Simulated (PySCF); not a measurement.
## Correlation energy of Zn⁺ (zinc, charge +1)

[Ar] 3d9 4s2, 2D determinant (an excited configuration). All numbers are calculated (PySCF 2.14, the spin-free X2C one-electron Hamiltonian (Gaussian nucleus), in ANO-RCC-VTZP). Frozen: [Ne]; 19 electrons correlated.

```
  level  correlation energy (mhartree)
   CCSD                        -667.60
    (T)                         -13.86
CCSD(T)                        -681.46
```

Diagnostics: T1 = 0.011, D1 = 0.0328, largest double amplitude 0.084.

Cost of the coupled-cluster step: of the order of 30 core-seconds, for 19 correlated electrons.

Iterations:

```
CC2 = 0
CCSD nocc = (np.int64(10), np.int64(9)), nmo = (54, 54)
frozen orbitals [[0, 1, 2, 3, 4], [0, 1, 2, 3, 4]]
max_cycle = 100
direct = 0
conv_tol = 1e-08
conv_tol_normt = 1e-06
diis_space = 8
diis_start_cycle = 0
Init t2, MP2 energy = -0.71058598407159
Init E_corr(UCCSD) = -0.710585984085945
cycle = 1  E_corr(UCCSD) = -0.643614945095658  dE = 0.066971039  norm(t1,t2) = 0.0898774
cycle = 2  E_corr(UCCSD) = -0.670980617379922  dE = -0.0273656723  norm(t1,t2) = 0.031362
cycle = 3  E_corr(UCCSD) = -0.666495651629234  dE = 0.00448496575  norm(t1,t2) = 0.0146711
cycle = 4  E_corr(UCCSD) = -0.66733451039716  dE = -0.000838858768  norm(t1,t2) = 0.00400979
cycle = 5  E_corr(UCCSD) = -0.667626099262424  dE = -0.000291588865  norm(t1,t2) = 0.000491514
cycle = 6  E_corr(UCCSD) = -0.667595085983244  dE = 3.10132792e-05  norm(t1,t2) = 0.000218343
cycle = 7  E_corr(UCCSD) = -0.667596881635056  dE = -1.79565181e-06  norm(t1,t2) = 7.08741e-05
cycle = 8  E_corr(UCCSD) = -0.667600998972285  dE = -4.11733723e-06  norm(t1,t2) = 2.53985e-05
cycle = 9  E_corr(UCCSD) = -0.66759956123652  dE = 1.43773577e-06  norm(t1,t2) = 1.00001e-05
cycle = 10  E_corr(UCCSD) = -0.667598959972669  dE = 6.0126385e-07  norm(t1,t2) = 2.79381e-06
cycle = 11  E_corr(UCCSD) = -0.667599183367492  dE = -2.23394822e-07  norm(t1,t2) = 7.70177e-07
cycle = 12  E_corr(UCCSD) = -0.667599169913491  dE = 1.34540008e-08  norm(t1,t2) = 2.69275e-07
cycle = 13  E_corr(UCCSD) = -0.667599164008672  dE = 5.90481919e-09  norm(t1,t2) = 7.05862e-08
UCCSD converged
E(UCCSD) = -1794.400405003812  E_corr = -0.6675991640086716
UCCSD(T) correction = -0.0138572994380882
```
